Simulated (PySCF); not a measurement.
Isomers of CH12OSSi5.

All values: PBE0/pcSseg-1 (PySCF) at GFN2-xTB geometries, gas phase, one conformer each.

Question: Rank by the lowest Hirshfeld charge on any atom, lowest value first.
A. `[CH3:1][O:2][Si@@H:3]1[SiH2:4][SiH2:5][SiH2:6][S:7][SiH2:8]1` with C1–O2–Si3–Si4 -56°, O2–Si3–Si4–Si5 -143°, Si3–Si4–Si5–Si6 28°, Si4–Si5–Si6–S7 -50°, Si5–Si6–S7–Si8 73°
B. `[CH3:1][S:2][SiH2:3][Si:4]1([SiH3:5])[SiH2:6][O:7][SiH2:8]1` with C1–S2–Si3–Si4 178°, S2–Si3–Si4–Si5 7°
C. `[CH3:1][S:2][Si@H:3]1[SiH2:4][Si@H:5]([O:6][SiH3:7])[SiH2:8]1` with C1–S2–Si3–Si4 -52°, Si4–Si5–O6–Si7 -55°, S2–Si3–Si4–Si5 108°, Si3–Si4–Si5–O6 118°, Si4–Si5–Si8–Si3 -5°, S2–Si3–Si8–Si5 -109°
D. `[O:1]=[CH:2][SiH2:3][Si@@H:4]([SiH3:5])[SiH2:6][S:7][SiH3:8]` with O1–C2–Si3–Si4 7°, C2–Si3–Si4–Si5 -75°, Si3–Si4–Si6–S7 21°, Si4–Si6–S7–Si8 -163°

Answer: B (-0.335 e), C (-0.307 e), A (-0.228 e), D (-0.186 e).

Question: Rank by dipole moment, highest first.
A. `[O:1]=[CH:2][SiH2:3][Si@@H:4]([SiH3:5])[SiH2:6][S:7][SiH3:8]` with O1–C2–Si3–Si4 7°, C2–Si3–Si4–Si5 -75°, Si3–Si4–Si6–S7 21°, Si4–Si6–S7–Si8 -163°
B. `[CH3:1][S:2][Si@H:3]1[SiH2:4][Si@@H:5]([O:6][SiH3:7])[SiH2:8]1` with C1–S2–Si3–Si4 -54°, Si4–Si5–O6–Si7 34°, S2–Si3–Si4–Si5 111°, Si3–Si4–Si5–O6 -107°, Si4–Si5–Si8–Si3 -5°, S2–Si3–Si8–Si5 -111°
C. `[CH3:1][S:2][Si@@H:3]1[SiH2:4][SiH2:5][SiH2:6][Si@H:7]1[OH:8]` with C1–S2–Si3–Si4 -68°, Si6–Si7–O8–H -68°, S2–Si3–Si4–Si5 -85°, Si3–Si4–Si5–Si6 -13°, Si4–Si5–Si6–Si7 -5°, Si5–Si6–Si7–O8 -79°
D. `[CH3:1][S:2][Si@@H:3]1[SiH2:4][SiH2:5][Si@@H:6]1[O:7][SiH3:8]` with C1–S2–Si3–Si4 -67°, Si5–Si6–O7–Si8 -59°
E. `[CH3:1][O:2][Si@@H:3]1[SiH2:4][SiH2:5][SiH2:6][S:7][SiH2:8]1` with C1–O2–Si3–Si4 -56°, O2–Si3–Si4–Si5 -143°, Si3–Si4–Si5–Si6 28°, Si4–Si5–Si6–S7 -50°, Si5–Si6–S7–Si8 73°
F. `[SiH3:1][O:2][SiH2:3][Si@@H:4]1[CH2:5][S:6][Si@H:7]1[SiH3:8]` with O2–Si3–Si4–C5 178°

Answer: E (2.85 D), F (2.25 D), B (1.65 D), C (1.27 D), D (1.07 D), A (0.73 D).

Question: Rank by HOMO–LUMO gap, lowest first.
A. `[CH3:1][S:2][Si@@H:3]1[SiH2:4][SiH2:5][Si@@H:6]1[O:7][SiH3:8]` with C1–S2–Si3–Si4 -67°, Si5–Si6–O7–Si8 -59°
B. `[CH3:1][S:2][SiH2:3][Si:4]1([SiH3:5])[SiH2:6][O:7][SiH2:8]1` with C1–S2–Si3–Si4 178°, S2–Si3–Si4–Si5 7°
C. `[SiH3:1][O:2][SiH2:3][Si@:4]1([SiH3:5])[SiH2:6][CH2:7][S:8]1` with Si1–O2–Si3–Si4 180°, O2–Si3–Si4–Si5 47°
D. `[CH3:1][S:2][Si:3]1([OH:4])[SiH2:5][SiH2:6][SiH2:7][SiH2:8]1` with C1–S2–Si3–O4 177°, S2–Si3–O4–H 30°, S2–Si3–Si5–Si6 -141°, Si3–Si5–Si6–Si7 8°, Si5–Si6–Si7–Si8 0°, Si6–Si7–Si8–Si3 -7°
E. `[OH:1][Si@H:2]1[S:3][CH2:4][SiH2:5][Si:6]1([SiH3:7])[SiH3:8]` with H–O1–Si2–S3 38°, O1–Si2–S3–C4 150°, Si2–S3–C4–Si5 -55°, S3–C4–Si5–Si6 45°, C4–Si5–Si6–Si7 105°
F. `[CH3:1][S:2][Si@H:3]1[SiH2:4][Si@H:5]([O:6][SiH3:7])[SiH2:8]1` with C1–S2–Si3–Si4 -52°, Si4–Si5–O6–Si7 -55°, S2–Si3–Si4–Si5 108°, Si3–Si4–Si5–O6 118°, Si4–Si5–Si8–Si3 -5°, S2–Si3–Si8–Si5 -109°

Answer: F (4.32 eV), A (4.60 eV), D (4.82 eV), C (5.11 eV), B (5.30 eV), E (5.53 eV).

All values together:

| SMILES | μ (D) | HOMO (eV) | LUMO (eV) | lowest IAO charge (e) | highest IAO charge (e) | lowest Hirshfeld charge (e) | highest Hirshfeld charge (e) |
| --- | --- | --- | --- | --- | --- | --- | --- |
| CS[Si]1(O)[SiH2][SiH2][SiH2][SiH2]1 | 0.94 | -6.62 | -1.80 | -0.787 (O) | +0.704 (Si) | -0.308 (O) | +0.242 (Si) |
| CS[Si@@H]1[SiH2][SiH2][Si@@H]1O[SiH3] | 1.07 | -6.64 | -2.05 | -0.875 (O) | +0.883 (Si) | -0.304 (O) | +0.386 (Si) |
| CS[Si@H]1[SiH2][Si@H](O[SiH3])[SiH2]1 | 1.66 | -6.45 | -2.13 | -0.879 (O) | +0.887 (Si) | -0.307 (O) | +0.389 (Si) |
| [SiH3]O[SiH2][Si@]1([SiH3])[SiH2]CS1 | 1.94 | -6.47 | -1.36 | -0.901 (O) | +0.887 (Si) | -0.304 (O) | +0.392 (Si) |
| CS[SiH2][Si]1([SiH3])[SiH2]O[SiH2]1 | 1.51 | -6.80 | -1.50 | -0.916 (O) | +0.770 (Si) | -0.335 (O) | +0.320 (Si) |
| CS[Si@H]1[SiH2][Si@@H](O[SiH3])[SiH2]1 | 1.65 | -6.48 | -2.09 | -0.882 (O) | +0.885 (Si) | -0.307 (O) | +0.388 (Si) |
| CS[Si@@H]1[SiH2][SiH2][Si@H]1O[SiH3] | 1.37 | -6.67 | -1.95 | -0.888 (O) | +0.883 (Si) | -0.308 (O) | +0.386 (Si) |
| O[Si@H]1SC[SiH2][Si]1([SiH3])[SiH3] | 0.49 | -6.67 | -1.14 | -0.792 (O) | +0.836 (Si) | -0.303 (O) | +0.300 (Si) |
| CS[Si@@H]1[SiH2][SiH2][SiH2][Si@H]1O | 1.27 | -6.58 | -1.58 | -0.800 (O) | +0.636 (Si) | -0.310 (O) | +0.249 (Si) |
| [SiH3]O[SiH2][Si@@H]1CS[Si@H]1[SiH3] | 2.25 | -6.59 | -1.60 | -0.899 (O) | +0.894 (Si) | -0.306 (O) | +0.396 (Si) |
| O=C[SiH2][Si@@H]([SiH3])[SiH2]S[SiH3] | 0.73 | -7.10 | -1.61 | -0.454 (S) | +0.560 (Si) | -0.186 (S) | +0.300 (Si) |
| CO[Si@@H]1[SiH2][SiH2][SiH2]S[SiH2]1 | 2.85 | -6.87 | -1.22 | -0.636 (O) | +0.600 (Si) | -0.228 (O) | +0.242 (Si) |

Conformers: `[CH3:1][S:2][Si:3]1([OH:4])[SiH2:5][SiH2:6][SiH2:7][SiH2:8]1` with C1–S2–Si3–O4 177°, S2–Si3–O4–H 30°, S2–Si3–Si5–Si6 -141°, Si3–Si5–Si6–Si7 8°, Si5–Si6–Si7–Si8 0°, Si6–Si7–Si8–Si3 -7°; `[CH3:1][S:2][Si@@H:3]1[SiH2:4][SiH2:5][Si@@H:6]1[O:7][SiH3:8]` with C1–S2–Si3–Si4 -67°, Si5–Si6–O7–Si8 -59°; `[CH3:1][S:2][Si@H:3]1[SiH2:4][Si@H:5]([O:6][SiH3:7])[SiH2:8]1` with C1–S2–Si3–Si4 -52°, Si4–Si5–O6–Si7 -55°, S2–Si3–Si4–Si5 108°, Si3–Si4–Si5–O6 118°, Si4–Si5–Si8–Si3 -5°, S2–Si3–Si8–Si5 -109°; `[SiH3:1][O:2][SiH2:3][Si@:4]1([SiH3:5])[SiH2:6][CH2:7][S:8]1` with Si1–O2–Si3–Si4 180°, O2–Si3–Si4–Si5 47°; `[CH3:1][S:2][SiH2:3][Si:4]1([SiH3:5])[SiH2:6][O:7][SiH2:8]1` with C1–S2–Si3–Si4 178°, S2–Si3–Si4–Si5 7°; `[CH3:1][S:2][Si@H:3]1[SiH2:4][Si@@H:5]([O:6][SiH3:7])[SiH2:8]1` with C1–S2–Si3–Si4 -54°, Si4–Si5–O6–Si7 34°, S2–Si3–Si4–Si5 111°, Si3–Si4–Si5–O6 -107°, Si4–Si5–Si8–Si3 -5°, S2–Si3–Si8–Si5 -111°; `[CH3:1][S:2][Si@@H:3]1[SiH2:4][SiH2:5][Si@H:6]1[O:7][SiH3:8]` with C1–S2–Si3–Si4 -67°, Si5–Si6–O7–Si8 44°, S2–Si3–Si4–Si5 -98°, Si3–Si4–Si5–Si6 -10°, Si4–Si5–Si6–O7 -94°, S2–Si3–Si6–Si5 98°; `[OH:1][Si@H:2]1[S:3][CH2:4][SiH2:5][Si:6]1([SiH3:7])[SiH3:8]` with H–O1–Si2–S3 38°, O1–Si2–S3–C4 150°, Si2–S3–C4–Si5 -55°, S3–C4–Si5–Si6 45°, C4–Si5–Si6–Si7 105°; `[CH3:1][S:2][Si@@H:3]1[SiH2:4][SiH2:5][SiH2:6][Si@H:7]1[OH:8]` with C1–S2–Si3–Si4 -68°, Si6–Si7–O8–H -68°, S2–Si3–Si4–Si5 -85°, Si3–Si4–Si5–Si6 -13°, Si4–Si5–Si6–Si7 -5°, Si5–Si6–Si7–O8 -79°; `[SiH3:1][O:2][SiH2:3][Si@@H:4]1[CH2:5][S:6][Si@H:7]1[SiH3:8]` with O2–Si3–Si4–C5 178°; `[O:1]=[CH:2][SiH2:3][Si@@H:4]([SiH3:5])[SiH2:6][S:7][SiH3:8]` with O1–C2–Si3–Si4 7°, C2–Si3–Si4–Si5 -75°, Si3–Si4–Si6–S7 21°, Si4–Si6–S7–Si8 -163°; `[CH3:1][O:2][Si@@H:3]1[SiH2:4][SiH2:5][SiH2:6][S:7][SiH2:8]1` with C1–O2–Si3–Si4 -56°, O2–Si3–Si4–Si5 -143°, Si3–Si4–Si5–Si6 28°, Si4–Si5–Si6–S7 -50°, Si5–Si6–S7–Si8 73°.

Time and hardware: 12 timed runs behind this (PBE0/pcSseg-1 NMR shielding; inputs of 20 atoms) took 93 s to 2.5 min of wall time each (median 2 min), on one thread of Arm Neoverse N1. The hosts were shared with other jobs.
